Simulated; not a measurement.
Kohn–Sham single points on C3H2F4 (`F/C=C/C(F)(F)F`).

```yaml
crystal:
  periodic: [false, false, false]
  atoms:
    - {symbol: F, position_ang: [-2.037475, 1.529642, -0.235159]}
    - {symbol: C, position_ang: [-1.222907, 0.549583, 0.129636]}
    - {symbol: C, position_ang: [0.004938, 0.461084, -0.343013]}
    - {symbol: C, position_ang: [0.918953, -0.636237, 0.064591]}
    - {symbol: F, position_ang: [1.314116, -1.358328, -0.993989]}
    - {symbol: F, position_ang: [0.355352, -1.481880, 0.936017]}
    - {symbol: F, position_ang: [2.031469, -0.154750, 0.637816]}
    - {symbol: H, position_ang: [-1.674188, -0.138470, 0.834229]}
    - {symbol: H, position_ang: [0.398242, 1.183057, -1.047128]}
basis:
  gaussian: {orbitals: def2-TZVPP}
hamiltonian: {xc: {name: wB97M-V}}
output: {forces: true, orbitals: {seedname: orbitals}}
```

```sh
$ dft run in.yaml --threads 2 --pin off --events-out ev --progress --plain --max-ram 31744MiB --backend cpu
```

Output, abridged:

```
Functional definition: wB97M-V
  name "wB97M-V"
  cite "Mardirossian & Head-Gordon, J. Chem. Phys. 144, 214110 (2016) doi:10.1063/1.4952647"
  cite "Becke, J. Chem. Phys. 107, 8554 (1997) doi:10.1063/1.475007"
  cite "Vydrov & Van Voorhis, J. Chem. Phys. 133, 244103 (2010) doi:10.1063/1.3521275"
  # Of w^i u^j: cxij and so on, Table III.
  parameter omega = 0.3/bohr
  parameter cx = 0.15
  parameter cx01 = 1.007
  parameter cx10 = 0.259
  parameter css00 = 0.443
  parameter css04 = -1.437
  parameter css10 = -4.535
  parameter css20 = -3.390
  parameter css43 = 4.278
  parameter cos00 = 1.000
  parameter cos10 = 1.358
  parameter cos20 = 2.924
  parameter cos21 = -8.812
  parameter cos60 = -1.390
  parameter cos61 = 9.142
  parameter b = 6.0
  parameter c = 0.01
  gx(w, u) = 1 - cx + cx01*u + cx10*w
  gss(w, u) = css00 + css04*u^4 + css10*w + css20*w^2 + css43*w^4*u^3
  gos(w, u) = cos00 + cos10*w + (cos20 + cos21*u)*w^2 + (cos60 + cos61*u)*w^6
  exchange = spin_sum(e_x_unif_sr(omega)*gx(b97_w, b97_u_x)) + cx*exact_x_sr(omega) + exact_x_lr(omega)
  correlation = spin_sum(e_c_pw_mod_same_spin*gss(b97_w, b97_u_same))
      + integral(e_c_pw_mod_opposite_spin*gos(b97_w_opposite, b97_u_opposite)) + vv10(b, c)
1282 factors; their error is unknown
267 factors; integrals over basis functions are off by at most 6.9e-6 eV
mean field evaluation 1: about -14008.7772 eV, gradient 5.1e1 eV
mean field evaluation 2: about -14009.9986 eV, gradient 4.8e1 eV
mean field evaluation 4: about -14012.9699 eV, gradient 1.9e0 eV
mean field evaluation 8: about -14012.9861 eV, gradient 5.5e-2 eV
mean field evaluation 16: about -14012.9991 eV, gradient 1.4e-4 eV
mean field -14012.99913944 eV, -514.9682200225 hartree, gradient 2.6e-5 eV, S^2 0.000000; 0 other end points of the search recorded, 0 dependent functions left out
the calculation of the forces begins
reference -14012.99917334 eV, -514.9682212683 hartree; 28, 28 occupied and 217, 217 virtual orbitals, 1282 factors
Total energy: -14012.99917334 eV, -514.9682212683 hartree
Atom 0 at    -2.037475     1.529642    -0.235159 Å, force    -0.174872     0.229784    -0.093276 eV/Å
Atom 1 at    -1.222907     0.549583     0.129636 Å, force     0.226108    -0.318040     0.137082 eV/Å
Atom 2 at     0.004938     0.461084    -0.343013 Å, force    -0.118872     0.174692    -0.076742 eV/Å
Atom 3 at     0.918953    -0.636237     0.064591 Å, force    -0.061347     0.103459    -0.050408 eV/Å
Atom 4 at     1.314116    -1.358328    -0.993989 Å, force     0.058835    -0.121437    -0.169736 eV/Å
Atom 5 at     0.355352    -1.481880     0.936017 Å, force    -0.108802    -0.153300     0.161040 eV/Å
Atom 6 at     2.031469    -0.154750     0.637816 Å, force     0.176381     0.077093     0.099220 eV/Å
Atom 7 at    -1.674188    -0.138470     0.834229 Å, force     0.040732     0.056989    -0.060211 eV/Å
Atom 8 at     0.398242     1.183057    -1.047128 Å, force    -0.038163    -0.049240     0.053031 eV/Å
Dipole moment:    -0.214084     0.132200    -0.003508 e Å
```

It took 14 s on 2 threads of a server CPU on a shared host, with 0.84 GiB of host memory at the peak.

With the line `hamiltonian: {xc: lda}` and no forces (abridged; 1.5 s):

```
Functional definition: SPW92
mean field evaluation 16: about -13919.3981 eV, gradient 3.2e-4 eV
mean field -13919.39809224 eV, -511.5284449830 hartree, gradient 5.2e-5 eV, S^2 0.000000
Total energy: -13919.39811847 eV, -511.5284459469 hartree
```

With the line `hamiltonian: {xc: {name: PBE-QIDH}}` and no forces (abridged; 8.5 s):

```
Functional definition: PBE-QIDH
mean field evaluation 16: about -13986.0190 eV, gradient 3.7e-4 eV
mean field -13986.01896545 eV, -513.9767169161 hartree, gradient 8.3e-6 eV, S^2 0.000000
7 core orbitals not correlated: weight in the atoms' cores, before any rotation towards them, 1.000 or more for the frozen orbitals, at most 0.000 for the correlated occupied ones
second order -44.09489061 eV of doubles, -0.00000000 eV of singles
Total energy: -14000.71727088 eV, -514.5168696777 hartree
```

With the line `hamiltonian: {xc: {name: CAM-B3LYP}, dispersion: d4}` and no forces (abridged; 4.1 s):

```
Functional definition: CAM-B3LYP
mean field evaluation 16: about -14012.6307 eV, gradient 7.5e-5 eV
mean field -14012.63070739 eV, -514.9546803944 hartree, gradient 7.5e-5 eV, S^2 0.000000
Total energy: -14012.76256299 eV, -514.9595259981 hartree
```

Changing it to `hamiltonian: {xc: r2scan, dispersion: d4}` (abridged; 6 s):

```
Functional definition: r2SCAN
mean field evaluation 16: about -14010.4200 eV, gradient 1.0e-2 eV
mean field -14010.41998692 eV, -514.8734379157 hartree, gradient 7.3e-5 eV, S^2 0.000000
Total energy: -14010.46037023 eV, -514.8749219749 hartree
Atom 0 force    -0.211046     0.251837    -0.093665 eV/Å
Atom 1 force    -0.011506    -0.256133     0.195488 eV/Å
Atom 2 force     0.191598     0.039746    -0.113238 eV/Å
Atom 3 force    -0.283125     0.307562    -0.103284 eV/Å
Atom 4 force     0.137289    -0.229394    -0.322923 eV/Å
Atom 5 force    -0.165990    -0.254905     0.261079 eV/Å
Atom 6 force     0.355070     0.137514     0.174278 eV/Å
Atom 7 force    -0.013813     0.011669    -0.002888 eV/Å
Atom 8 force     0.001522    -0.007897     0.005153 eV/Å
Dipole moment:    -0.211345     0.135554    -0.007184 e Å
```

The same input with `hamiltonian: {xc: {name: B97M-V}}` and no forces (abridged; 11 s):

```
Functional definition: B97M-V
mean field evaluation 16: about -14012.7776 eV, gradient 5.6e-4 eV
mean field -14012.77757079 eV, -514.9600775248 hartree, gradient 3.9e-5 eV, S^2 0.000000
Total energy: -14012.77761292 eV, -514.9600790728 hartree
```

Hardware used for the timed runs behind this: 2 threads (processor not recorded), plus one NVIDIA H100 GPU for 4 of the runs. Some GPUs were shared, and the program was a development build.
